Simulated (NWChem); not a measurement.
System: GaH₃SCl₂; SMILES of its parts S.[Cl][GaH][Cl]

```xyz
7

Ga    -0.3237     0.0008     0.6168
H     -0.2766    -0.0001     2.1769
Cl    -0.8390    -1.8205    -0.4934
Cl    -0.8313     1.8243    -0.4934
S      2.1900    -0.0050    -0.1541
H      1.8296    -0.9906    -1.0286
H      1.8352     0.9826    -1.0284
```
Atoms are numbered in this order, from 1.

Program: NWChem. Geometry: optimised at PBE-D3(BJ)/def2-SVP. Total energies compare along this basis series because the functional is fixed.

| level | basis functions | energy (Ha) | highest occupied level (eV) | orbital gap (eV) | dipole (D) |
|---|---|---|---|---|---|
| B3LYP/cc-pVDZ | 96 | -3245.4378 | … | … | … |
| B3LYP/aug-cc-pVDZ | 144 | -3245.4485 | -8.35 | 7.18 | 3.55 |
| B3LYP/cc-pVTZ | 187 | -3245.5632 | -8.31 | 7.25 | 3.59 |
| B3LYP/aug-cc-pVTZ | 278 | -3245.5661 | -8.36 | 7.17 | 3.55 |

Some entries are withheld; supply them.


- B3LYP/cc-pVDZ, highest occupied level (eV): -8.18
- B3LYP/cc-pVDZ, orbital gap (eV): 7.41
- B3LYP/cc-pVDZ, dipole (D): 3.63
